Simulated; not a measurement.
Q: All-electron atom: the actinium ion Ac4+ in [Xe] 4f14 5d10 6s1.75 6p5 7s0.25 (fractional occupations, a model configuration). All-electron calculation, Dirac Kohn-Sham, LDA (Slater exchange, Perdew-Wang correlation), spin-unpolarised, spherical densities, point nucleus; open shells fill j = l - 1/2 first. Program: a radial shooting solver on a logarithmic mesh with Libxc functionals.

Spin-orbit splittings of the eigenvalues, e(l+1/2) - e(l-1/2), with zeta = 2 splitting/(2l+1) and mean radii in bohr:

shell  occ.  splitting (eV)  zeta (eV)  <r> j=l-1/2  <r> j=l+1/2
2p        6            3248       2165      0.04834      0.05816
3p        6               ?          ?       0.1456       0.1633
3d       10           153.0      61.21       0.1411       0.1464
4p        6           190.2      126.8       0.3366       0.3727
4d       10           35.26      14.10       0.3711       0.3821
4f       14           8.884      2.538       0.3761       0.3816
5p        6           43.06      28.71       0.7468       0.8272
5d       10           6.252      2.501       0.9417       0.9709
6p        5           7.724      5.149        1.730        1.918

Estimate the 3p splitting.

A: 741.6 eV (zeta = 494.4 eV).

Time and hardware: the calculation behind this needed 0.25 s of wall time on one thread of Arm Neoverse N1. The host was shared with other jobs, which can slow a run.
